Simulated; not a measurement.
Program: an electronic-structure code.

Input file:

```yaml
accuracy: low
crystal:
  lattice:
    - [7.67918, 0.0, 0.0]
    - [0.0, 7.67918, 0.0]
    - [0.0, 0.0, 21.2555]
  atoms:
    - { symbol: H, position: [0.409392, 0.0, 0.0470466] }
    - { symbol: H, position: [0.090608, 0.0, 0.0470466] }
    - { symbol: H, position: [0.909392, 0.0, 0.0470466] }
    - { symbol: H, position: [0.590608, 0.0, 0.0470466] }
    - { symbol: H, position: [0.409392, 0.5, 0.0470466] }
    - { symbol: H, position: [0.090608, 0.5, 0.0470466] }
    - { symbol: H, position: [0.909392, 0.5, 0.0470466] }
    - { symbol: H, position: [0.590608, 0.5, 0.0470466] }
    - { symbol: Si, position: [0.25, 0.0, 0.0877655] }
    - { symbol: Si, position: [0.75, 0.0, 0.0877655] }
    - { symbol: Si, position: [0.25, 0.5, 0.0877655] }
    - { symbol: Si, position: [0.75, 0.5, 0.0877655] }
    - { symbol: Si, position: [0.25, 0.25, 0.1516313] }
    - { symbol: Si, position: [0.75, 0.25, 0.1516313] }
    - { symbol: Si, position: [0.25, 0.75, 0.1516313] }
    - { symbol: Si, position: [0.75, 0.75, 0.1516313] }
    - { symbol: Si, position: [0.0, 0.25, 0.2154972] }
    - { symbol: Si, position: [0.5, 0.25, 0.2154972] }
    - { symbol: Si, position: [0.0, 0.75, 0.2154972] }
    - { symbol: Si, position: [0.5, 0.75, 0.2154972] }
    - { symbol: Si, position: [0.0, 0.0, 0.279363] }
    - { symbol: Si, position: [0.5, 0.0, 0.279363] }
    - { symbol: Si, position: [0.0, 0.5, 0.279363] }
    - { symbol: Si, position: [0.5, 0.5, 0.279363] }
    - { symbol: Si, position: [0.25, 0.0969069, 0.3413469] }
    - { symbol: Si, position: [0.75, 0.0969069, 0.3413469] }
    - { symbol: Si, position: [0.25, 0.4030931, 0.3244102] }
    - { symbol: Si, position: [0.75, 0.4030931, 0.3244102] }
    - { symbol: C, position: [0.756771, 0.7473194, 0.4845419], spin: 1.0 }
    - { symbol: F, position: [0.9139569, 0.8200471, 0.4939277] }
    - { symbol: F, position: [0.6151959, 0.8470785, 0.4939277] }
    - { symbol: F, position: [0.7411603, 0.5748326, 0.4939277] }
magnetization:
  spin_polarized: true
basis:
  ecutwfc: 420.0
kpoints:
  mp_grid: { grid: [1, 1, 1] }
hamiltonian:
  xc: pbe
  pseudopotentials: { kind: paw, paw: { folder: soft_1 } }
scf:
  occupations: { method: fermi_dirac, width: 0.05 }
  lower_state_search: "off"
  max_iter: 2
md:
  timestep: 0.5
  n_steps: 25
  ensemble: nve
  initial_velocities: zero
  seed: 481466
  initial_site_velocities:
    - { site: 28, velocity: [0.012789, 0.0, -0.035138] }
    - { site: 29, velocity: [0.012789, 0.0, -0.035138] }
    - { site: 30, velocity: [0.012789, 0.0, -0.035138] }
    - { site: 31, velocity: [0.012789, 0.0, -0.035138] }
  constraints: [{ sites: [0, 1, 2, 3, 4, 5, 6, 7, 8, 9, 10, 11] }]
```

Run as:

```bash
$ dft run input.yaml --threads 2 --pin off --max-ram 5120MiB --backend cpu --events-out ev --progress --plain --runs-dir out
```

**Question.** Does this input run?

**Answer.** No converged result was reached.

```
[...]
Error: did not converge after 2 iterations: dr2 = 2.03e1 (threshold 1.00e-7), under the density mixer `msr1`, which `scf.mixing.algorithm: auto` chose by the deck's other keys (type `scf.mixing.algorithm: msr1` to keep it); raise `scf.max_iter`, which need not help a stalled SCF, or adjust the mixing (`scf.mixing`) or, under a smearing, its width (`scf.occupations.width`, in either direction: another width is another result); this run sums exchange and correlation on more points than the dense …
```

Time and hardware: the run behind this (32 atoms in its input, 2 SCF iterations) lasted 4.9 s of wall time on 2 threads of Arm Neoverse V1, with a peak memory of 1 GiB. The host was shared, and the program was a development build.
